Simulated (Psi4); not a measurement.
C2H5O2, charge +1, singlet, at a GFN2-xTB geometry. Base run: Psi4 with HF/def2-SV(P).

The Psi4 input:
```
memory 2 GB

molecule mol {
1 1
  C    -1.395710    0.143204    0.067479
  C     0.059458   -0.014833   -0.018194
  O     0.548486   -0.533557   -1.063888
  O     0.867484    0.348758    0.912558
  H    -1.659795    1.202130    0.137547
  H    -1.879424   -0.282290   -0.809453
  H    -1.788327   -0.335092    0.967853
  H     1.524551   -0.625261   -1.099834
  H     0.492742    0.748688    1.718822
}

set basis def2-sv(p)
set reference rhf
set stability_analysis check
set scf_type pk

energy('scf')
print_variables()
```

The bond that is stretched is that between atoms 7 and 1. A test that says stable can miss a lower solution.

Variants of this job, named by their change:

| change | ΔE vs base (mEh) | <S^2> |
|---|---|---|
| base | 0.000 | 0.000 |
| stability_analysis = follow; reference = uhf | 0.000 | 0.000 |
| bond × 1.25 | 30.728 | 0.000 |
| stability_analysis = follow; reference = uhf; bond × 1.25 | 30.728 | 0.000 |
| bond × 1.5 | 83.189 | 0.000 |
| stability_analysis = follow; reference = uhf; bond × 1.5 | 83.189 | 0.000 |
| bond × 1.8 | 143.2 | 0.000 |
| stability_analysis = follow; reference = uhf; bond × 1.8 | 123.7 | 0.601 |
| bond × 2.2 | 207.8 | 0.000 |
| stability_analysis = follow; reference = uhf; bond × 2.2 | 139.4 | 0.893 |
| bond × 3.0 | 288.0 | 0.000 |
| stability_analysis = follow; reference = uhf; bond × 3.0 | 144.4 | 1.000 |

Psi4 reported an instability in these rows: stability_analysis = follow; reference = uhf; bond × 1.8; stability_analysis = follow; reference = uhf; bond × 2.2; stability_analysis = follow; reference = uhf; bond × 3.0 (restricted rows aren't judged here).

Where a bond breaks into two radicals, a solution with restricted orbitals usually stops being the lowest and lies too high; an unrestricted one lies lower at the price of spin contamination, which <S^2> shows.
